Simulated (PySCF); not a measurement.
C2H5BCl2, SMILES CCB(Cl)Cl. Atoms are numbered in the order given.

```xyz
10

B     -0.1109     0.1794     0.0000
Cl     1.6221    -0.1390     0.0000
Cl    -0.6360     1.8650     0.0000
C     -1.1715    -0.9708     0.0000
C     -0.6588    -2.4125     0.0000
H     -1.8325    -0.7859    -0.8692
H     -1.8325    -0.7859     0.8692
H     -0.0361    -2.6160     0.8850
H     -0.0361    -2.6160    -0.8850
H     -1.4898    -3.1347     0.0000
```

Coordinates come from a B3LYP-D3(BJ)/def2-SVP optimisation. The values are those of a single conformer.

Two levels are set side by side: PBE/pcSseg-1 (PySCF) and KT2/pcSseg-1 (PySCF). GIAO shifts against BF3 (¹¹B), HCl (³⁵Cl), TMS (¹H), TMS (¹³C) at the same level; non-relativistic, no solvent, atoms listed together averaged. Without spin–orbit terms, shifts of atoms bonded to Cl or Br come out too high at both levels. Differences are taken from unrounded values.

| quantity | PBE |
|---|---|
| δ(¹¹B) of B1 (ppm) | 55.7 |
| δ(¹³C) of C4 (ppm) | 29.0 |
| δ(¹³C) of C5 (ppm) | 13.5 |
| δ(¹H) of H6, H7 (ppm) | 1.90 |
| δ(¹H) of H8, H9, H10 (ppm) | 1.40 |

Question: These are the PBE values. What does KT2 give? (Estimate from the structure and the level; the computed values follow.)

Answer: 
```tsv
quantity	KT2	PBE minus KT2
δ(¹¹B) of B1 (ppm)	51.3	4.4
δ(¹³C) of C4 (ppm)	28.1	0.9
δ(¹³C) of C5 (ppm)	13.4	0.0
δ(¹H) of H6, H7 (ppm)	1.85	0.05
δ(¹H) of H8, H9, H10 (ppm)	1.38	0.01
```

Rough cost on one machine, each run with all the roots and properties that it gave: KT2 against PBE within a factor of 2.
